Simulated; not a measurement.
Program: an electronic-structure code.

Input:

```yaml
crystal:
  periodic: [false, false, false]
  atoms:
    - { symbol: Ga, position_ang: [0.020503, -0.448296, -0.063061] }
    - { symbol: Cl, position_ang: [0.112172, -1.502426, 1.842745] }
    - { symbol: "N", position_ang: [1.632663, -0.377064, -0.913207] }
    - { symbol: H, position_ang: [2.496741, -0.60612, -0.427655] }
    - { symbol: H, position_ang: [1.7972, 0.186544, -1.743795] }
    - { symbol: H, position_ang: [-1.352572, -0.02671, -0.669758] }
    - { symbol: Si, position_ang: [0.0946, 3.133373, 1.250909] }
    - { symbol: H, position_ang: [0.811631, 3.570288, 2.486021] }
    - { symbol: H, position_ang: [0.837636, 3.5815, 0.034222] }
    - { symbol: H, position_ang: [-1.296339, 3.678008, 1.231756] }
    - { symbol: H, position_ang: [0.024467, 1.632504, 1.237022] }
basis:
  gaussian: { orbitals: def2-mTZVP }
hamiltonian:
  xc: pbe
  dispersion: d4
neb:
  order_check: false
  images: 4
  f_tol: 0.03
  max_iterations: 8
  climbing: false
  final_atoms:
    - { symbol: Ga, position: [-0.03367785, 0.56481701, -0.3157306] }
    - { symbol: Cl, position: [0.51655767, -0.46475847, 2.6854032] }
    - { symbol: "N", position: [1.4511366, 0.05862911, -1.27170202] }
    - { symbol: H, position: [1.55991768, -0.86068213, -1.69463942] }
    - { symbol: H, position: [2.33462785, 0.56229592, -1.24342539] }
    - { symbol: H, position: [-1.28148652, -0.39238915, -0.40248141] }
    - { symbol: Si, position: [0.07906935, 2.76393813, 0.67795714] }
    - { symbol: H, position: [-0.2217183, 2.69301232, 2.15872373] }
    - { symbol: H, position: [1.44496316, 3.37930814, 0.56623579] }
    - { symbol: H, position: [-0.90799998, 3.74072244, 0.10783675] }
    - { symbol: H, position: [0.23731235, 0.77670769, 2.99702123] }
  initial_path: idpp
```

Run as:

```bash
$ dft run input.yaml --threads 4 --pin off --max-ram 5120MiB --backend cpu --events-out ev --progress --plain --runs-dir out
```

**Question.** What does the program answer?

**Answer.** The program refused the input.

```
Error: 11 input errors — fix all and re-run
  1. invalid value for `neb.final_atoms`: atom 0 takes position alone, and under basis.gaussian position_ang alone
  2. invalid value for `neb.final_atoms`: atom 1 takes position alone, and under basis.gaussian position_ang alone
  3. invalid value for `neb.final_atoms`: atom 2 takes position alone, and under basis.gaussian position_ang alone
  4. invalid value for `neb.final_atoms`: atom 3 takes position alone, and under basis.gaussian position_ang alone
  5. invalid value for `neb.final_atoms`: atom 4 takes position alone, and under basis.gaussian position_ang alone
  6. invalid value for `neb.final_atoms`: atom 5 takes position alone, and under basis.gaussian position_ang alone
  7. invalid value for `neb.final_atoms`: atom 6 takes position alone, and under basis.gaussian position_ang alone
  8. invalid value for `neb.final_atoms`: atom 7 takes position alone, and under basis.gaussian position_ang alone
  9. invalid value for `neb.final_atoms`: atom 8 takes position alone, and under basis.gaussian position_ang alone
 10. invalid value for `neb.final_atoms`: atom 9 takes position alone, and under basis.gaussian position_ang alone
 11. invalid value for `neb.final_atoms`: atom 10 takes position alone, and under basis.gaussian position_ang alone
```

Run time: the PBE-D4/def2-mTZVP path search behind this (11 atoms in its input) lasted 0.02 s of wall time on 4 threads of Arm Neoverse V2. The host was shared, so the time is rough. The program was a development build.
